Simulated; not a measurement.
Reaction (redistribution): `F[Si](F)(S)Cl` + `C#C[SiH2][GeH3]` → `C#C[Si](F)(F)Cl` + `S[SiH2][GeH3]`

Program: an electronic-structure code. Geometries: PBE0-D4/def2-TZVP. ΔE: electronic, gas phase. CCSD(T)/CBS is the MP2 limit (def2-TZVPP, def2-QZVPP) plus CCSD(T) − MP2 in def2-TZVPP, frozen cores. Functionals use def2-TZVPP. For Ge outer-core shells are correlated without core-valence functions, which leaves a few kJ/mol of doubt a bond. Scalar relativity is left out up to krypton. Each species was taken in one conformer, which may not be the lowest.

(1) Is it downhill or uphill in electronic energy at CCSD(T)/CBS, and by how much? (An estimate is asked.)

(2) What do these levels give: LDA (SPW92), PBE0-D4, r2SCAN, MP2/def2-TZVPP, HF/def2-QZVPP, SCS-MP2/def2-QZVPP? (Estimate.)

Largest T1 diagnostic among the species: 0.013.

Results:

(1) The calculation gave: Nearly level: ΔE = -0.4 kcal/mol.

(2) The program gave: LDA (SPW92) 0.7, PBE0-D4 0.1, r2SCAN 0.1, MP2/def2-TZVPP -0.3, HF/def2-QZVPP -0.9, SCS-MP2/def2-QZVPP -0.5 kcal/mol.

Leaving LDA and LC-ωPBE aside and taking each functional with its dispersion term where it has one, the values, not all of them listed here, spread over 0.6 kcal/mol, from BHLYP-D4 to revPBE-D4.

Wall times of runs on species here (6 to 10 atoms): revPBE-D4/def2-TZVPP single point (4 runs), 1.6 to 4.6 s each; CCSD(T)/def2-TZVPP single point (4 runs), 62 s to 3.4 min each. They ran on 2 to 4 threads of Arm Neoverse N1 or Arm Neoverse V2 (where recorded). Some hosts were shared with other jobs. The program was a development build.
